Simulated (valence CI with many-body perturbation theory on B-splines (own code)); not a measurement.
**Hyperfine factors and g values of Pa41+**

Computed by configuration interaction combined with many-body perturbation theory (CI+MBPT): four valence electrons over a frozen Dirac-Fock core [Kr] 4d10, radial functions for each j: 8 s, 8 p, 9 d, 9 f, 6 g, 3 h, 2 i, with the one-electron correlation potential Σ1, the two-electron term Σ2, the three-electron term Σ3, Breit, model QED; selected CI, second order for the rest, scaled by the run's own slope (own B-spline code, finite nucleus).

No measured spectrum was set against this ion. As an estimate, large intervals hold to a few tenths of a per cent, small ones and those within an open d or f shell to about a per cent. Core correlation moves these levels by up to 8300 cm⁻¹, and in measured spectra 5 to 20 % of such shifts remained as error; rates that hang on mixing are uncertain with them. Only levels of the ground parity were solved; by the run's estimate the other parity begins above the list, which can be wrong where configurations are misplaced.

A/g_I is the dipole constant over the nuclear g factor μ/I (μ in nuclear magnetons, uniformly magnetised nucleus), B/Q the quadrupole constant per barn. Both hold the static response of the core; the bare values leave it out. Large factors of s and p1/2 electrons are usually good to 5 to 10 %; those of open d and f shells near neutrality can be off by tens of per cent, and small factors of p3/2, d and f electrons come from cancelling terms and can be off by a factor of two or in sign, in half-filled shells by more. B is blank for J = 1/2, where it vanishes, and for nearly pure S terms. Energies count from the lowest level. Levels with J = 0 are left out.

Levels are named by their leading jj configuration (3d3/2^4 stands for four electrons in 3d with j = 3/2), which in mixed levels can hold well under half, so a name can repeat and another be missing. Letters in brackets count levels of one name in rising energy.

| Level | E (cm⁻¹) | g | A/g_I (MHz) | A/g_I bare | B/Q (MHz/b) | B/Q bare |
| --- | --- | --- | --- | --- | --- | --- |
| (4f5/2^4) J=4 | 0.0 | 0.736 | 12200 | 11700 | -8000 | -7330 |
| (4f5/2^4) J=2 | 45009 | 0.866 | 11400 | 11300 | 7750 | 7110 |
| (4f5/2^3 4f7/2) J=5 [a] | 79675 | 0.931 | 9210 | 9190 | -5840 | -5380 |
| (4f5/2^3 4f7/2) J=4 [a] | 108700 | 0.966 | 9460 | 9630 | -8680 | -7910 |
| (4f5/2^3 4f7/2) J=6 [a] | 114160 | 0.985 | 8730 | 8900 | -1310 | -1260 |
| (4f5/2^3 4f7/2) J=1 [a] | 115850 | 0.223 | 22500 | 20900 | 1810 | 1640 |
| (4f5/2^3 4f7/2) J=7 | 124960 | 1.002 | 8660 | 8900 | 4820 | 4290 |
| (4f5/2^3 4f7/2) J=3 [a] | 128040 | 0.989 | 9030 | 9250 | -6570 | -5990 |
| (4f5/2^3 4f7/2) J=2 [a] | 130970 | 0.748 | 12600 | 12200 | -4250 | -3830 |
| (4f5/2^3 4f7/2) J=8 | 131780 | 1.015 | 8540 | 8820 | 11200 | 10000 |
| (4f5/2^3 4f7/2) J=3 [b] | 135990 | 1.038 | 7560 | 7820 | 8350 | 7630 |
| (4f5/2^3 4f7/2) J=2 [b] | 143160 | 1.378 | 2710 | 3930 | -2900 | -2760 |
| (4f5/2^3 4f7/2) J=5 [b] | 159850 | 1.081 | 7270 | 7690 | 270 | 69.8 |
| (4f5/2^3 4f7/2) J=4 [b] | 182610 | 1.163 | 5910 | 6540 | 13400 | 12100 |
| (4f5/2^2 4f7/2^2) J=6 [a] | 187570 | 0.979 | 8150 | 8220 | -1760 | -1610 |
| (4f5/2^3 4f7/2) J=1 [b] | 203860 | 1.492 | -1600 | -361 | 3580 | 3240 |
| (4f5/2^2 4f7/2^2) J=7 [a] | 204100 | 1.043 | 7500 | 7790 | 1420 | 1220 |
| (4f5/2^3 4f7/2) J=4 [c] | 210600 | 1.122 | 6440 | 6960 | -896 | -928 |
| (4f5/2^2 4f7/2^2) J=8 [a] | 214730 | 1.068 | 7330 | 7700 | 6200 | 5500 |
| (4f5/2^2 4f7/2^2) J=4 [a] | 221950 | 1.000 | 8660 | 8890 | -8000 | -7230 |
| (4f5/2^3 4f7/2) J=6 [b] | 223100 | 1.098 | 7290 | 7790 | 9450 | 8460 |
| (4f5/2^2 4f7/2^2) J=5 [a] | 224230 | 1.164 | 6160 | 6830 | 10700 | 9680 |
| (4f5/2^2 4f7/2^2) J=2 [a] | 224840 | 1.219 | 4390 | 5100 | 5910 | 5410 |
| (4f5/2^2 4f7/2^2) J=3 [a] | 228620 | 0.996 | 7980 | 8110 | -4110 | -3780 |
| (4f5/2^2 4f7/2^2) J=5 [b] | 229800 | 1.081 | 6600 | 6950 | 3360 | 2970 |
| (4f5/2^2 4f7/2^2) J=2 [b] | 230460 | 1.097 | 5830 | 6160 | 1250 | 1050 |
| (4f5/2^2 4f7/2^2) J=3 [b] | 233600 | 1.165 | 5760 | 6390 | -1710 | -1580 |
| (4f5/2^2 4f7/2^2) J=1 | 238040 | 1.019 | 8540 | 8840 | -1030 | -965 |
| (4f5/2^2 4f7/2^2) J=9 | 245330 | 1.035 | 7770 | 8050 | 18600 | 16800 |
| (4f5/2^2 4f7/2^2) J=8 [b] | 246940 | 1.009 | 8150 | 8350 | 9710 | 8880 |
| (4f5/2^2 4f7/2^2) J=2 [c] | 248840 | 1.240 | 4310 | 5110 | 1410 | 1280 |
| (4f5/2^2 4f7/2^2) J=4 [b] | 250720 | 1.184 | 4650 | 5230 | 1420 | 1170 |
| (4f5/2^2 4f7/2^2) J=5 [c] | 254030 | 1.056 | 7910 | 8300 | -3090 | -2810 |
| (4f5/2^2 4f7/2^2) J=2 [d] | 258100 | 0.780 | 12900 | 12600 | 1120 | 1100 |
| (4f5/2^2 4f7/2^2) J=6 [b] | 258560 | 1.042 | 7640 | 7940 | 435 | 361 |
| (4f5/2^2 4f7/2^2) J=7 [b] | 268200 | 1.052 | 7790 | 8150 | 5260 | 4770 |
| (4f5/2^2 4f7/2^2) J=3 [c] | 272420 | 1.115 | 6110 | 6550 | 6390 | 5810 |
| (4f5/2^2 4f7/2^2) J=6 [c] | 275100 | 1.057 | 7530 | 7890 | -1820 | -1710 |

Take the isotope of mass number 231, with I = 3/2, μ = 1.99 μN and Q = -1.72 b. What is the hyperfine structure of (4f5/2^4) J=4?

From the table A = 16200 MHz, B = 13800 MHz. Shifts from the centre of gravity in MHz: F = 5/2: -115000, F = 7/2: -67500, F = 9/2: 2060, F = 11/2: 101000.

Run time: the calculation behind this needed 3.5 min (wall time) on one thread of Intel Xeon at 2.3 GHz. The host was shared with other jobs.
